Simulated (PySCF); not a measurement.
A GIAO shielding run with PySCF 2.14 (density fitting, non-relativistic, gas phase) on `[SiH3]N([SiH3])[SiH2]CC1CC1`, C₄H₁₅NSi₃:

```
$ OMP_NUM_THREADS=1 python probes_run.py task.json out

{"job": {"kind": "nmr", "xc": "PBE0", "basis": "pcSseg-1"}, "charge": 0, "multiplicity": 1}
Si    -2.565279    -1.267733     1.126215
N     -2.043850    -0.173901    -0.127612
Si    -3.108127     1.083956    -0.693787
Si    -0.452528    -0.334921    -0.830430
C      0.867515    -0.155623     0.523922
C      2.259748    -0.359110    -0.016529
C      3.438601     0.283717     0.650862
C      2.972064     0.773266    -0.688306
H     -1.611733    -2.374549     1.189056
H     -2.601288    -0.555176     2.407931
H     -3.898691    -1.767041     0.787575
H     -3.497477     0.788978    -2.075115
H     -4.277158     1.106749     0.182408
H     -2.407581     2.368771    -0.632153
H     -0.301969     0.710884    -1.844515
H     -0.354082    -1.653671    -1.471449
H      0.679021    -0.878250     1.321319
H      0.800673     0.833436     0.980601
H      2.418380    -1.344891    -0.437546
H      4.369483    -0.261009     0.705100
H      3.254503     0.909022     1.511804
H      2.472036     1.728762    -0.732834
H      3.582986     0.565318    -1.553500
```

Hardware: 1 thread of an Arm Neoverse N1, shared host. The job also computes population analyses, field gradients, ring-centre shieldings.

(1) How large is the calculation?

(2) How long does it take, and how much memory does it need?

Answers

(1) 88 electrons, 232 basis functions and 1269 auxiliary functions.

(2) 110 s of wall time, with 13 SCF cycles and 4 response iterations; peak memory 1.1 GiB. Times on a shared host scatter by some tens of per cent.
